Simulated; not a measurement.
Isoelectronic series with 85 electrons, each ion in its NIST ground configuration. Method: Dirac Kohn-Sham, LDA (Slater exchange, Perdew-Wang correlation), spin-unpolarised, spherical densities, point nucleus; open shells fill j = l - 1/2 first; computed with a radial shooting solver on a logarithmic mesh with Libxc functionals. Total energies (hartree) and orbital eigenvalues (Ry) (* marks an orbital that is empty in some or all of the ions):

| ion | configuration | E (hartree) | 6p3/2* | 6p1/2* |
|---|---|---|---|---|
| At | [Hg] 6p5 | -22915.6217 | -0.43676 | -0.65692 |
| Fr2+ | [Hg] 6p5 | -24315.2284 | -1.87500 | -2.25019 |
| Ra3+ | [Hg] 6p5 | -25035.6121 | -2.75003 | -3.21353 |
| Ac4+ | [Hg] 6p5 | -25769.9565 | -3.71369 | -4.27322 |
| Th5+ | [Hg] 6p5 | -26518.4615 | -4.75995 | -5.42364 |
| Pa6+ | [Hg] 6p5 | -27281.3406 | -5.88463 | -6.66108 |
| U7+ | [Hg] 6p5 | -28058.8216 | -7.08468 | -7.98296 |
| Np8+ | [Hg] 5f1 6p4 | -28850.9157 | -8.23429 | -9.23888 |
| Pu9+ | [Hg] 5f3 6p2 | -29658.1643 | -9.29788 | -10.39109 |
| Am10+ | [Hg] 5f3 6p2 | -30481.4567 | -10.67566 | -11.91483 |
| Cm11+ | [Hg] 5f3 6p2 | -31320.4607 | -12.12411 | -13.52070 |
| Bk12+ | [Hg] 5f3 6p2 | -32175.4819 | -13.64173 | -15.20774 |
| Cf13+ | [Hg] 5f3 6p2 | -33046.8458 | -15.22733 | -16.97535 |
| Es14+ | [Hg] 5f4 6p1 | -33934.6012 | -16.75071 | -18.66881 |
| Fm15+ | [Hg] 5f5 | -34839.6026 | -18.32369 | -20.42423 |
| Md16+ | [Hg] 5f5 | -35762.4212 | -20.09351 | -22.41517 |

Estimate the row of Rn+ ([Hg] 6p5).

Answer. E (hartree) -23608.6208; 6p3/2* -1.09809; 6p1/2* -1.39227.

Cost: 17 timed runs behind this took 0.14 to 0.18 s of wall time each (median 0.16 s), on one thread (processor not recorded).
